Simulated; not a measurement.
Question: Coulomb parameter of the 5d shell of the gold ion Au+ in the model configuration [Xe] 4f14 5d9 6s1, as a second difference U = [E(n + 0.5) + E(n - 0.5) - 2 E(n)] / (0.5)^2 with all orbitals relaxed. "Bare": the charge of the atom changes with n. "Screened": the 6s shell takes up the change at fixed total charge, which measures U(5d,5d) + U(6s,6s) - 2 U(5d,6s). Calculated with a radial shooting solver on a logarithmic mesh with Libxc functionals: scalar-relativistic Kohn-Sham, BLYP, spin-unpolarised, spherical densities, finite nucleus; Fermi nuclear charge, rms radius 5.4371 fm. Estimate both.

Answer: U(bare) = 11.609 eV, U(screened by 6s) = 1.286 eV, against the Slater integral F0(5d,5d) = 16.109 eV with frozen orbitals.

Timing: 5 timed runs behind this needed 0.15 s of wall time each, on one thread (processor not recorded).
